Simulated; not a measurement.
Question: Cm61+, 35 electrons, occupied as [Ar] 3d10 4s2 4p5 (the NIST ground configuration). Calculated with a radial shooting solver on a logarithmic mesh with Libxc functionals: scalar-relativistic Kohn-Sham, r2SCAN, spin-polarised, spherical densities, finite nucleus; open shells are filled with parallel spins first (spin-orbit coupling, left out, can overturn this in heavy ions); meta-GGA in the generalised Kohn-Sham scheme; Fermi nuclear charge, rms radius 5.8153 fm. Some entries of the table are withheld. Estimate them.

orbital,occ.,eigenvalue (eV),r(max) (bohr)
1s up,1,-132501.2,0.007509
1s down,1,-132498.7,0.007508
2s up,1,-28163.04,0.04515
2s down,1,-28162.43,0.04515
2p up,3,-23706.21,0.03905
2p down,3,-23704.72,0.03905
3s up,1,-9772.761,0.1272
3s down,1,-9771.427,0.1272
3p up,3,-8529.446,0.1306
3p down,3,-8527.835,0.1306
3d up,5,-7556.139,0.1067
3d down,5,-7554.461,0.1067
4s up,1,(1),0.2692
4s down,1,(2),0.2692
4p up,3,-4234.705,(3)
4p down,2,-4227.266,(4)

Answer: 
(1) 4s up eigenvalue (eV): -4696.767
(2) 4s down eigenvalue (eV): -4689.237
(3) 4p up r(max) (bohr): 0.2837
(4) 4p down r(max) (bohr): 0.2837

The run behind this took 0.17 s on one thread (processor not recorded).
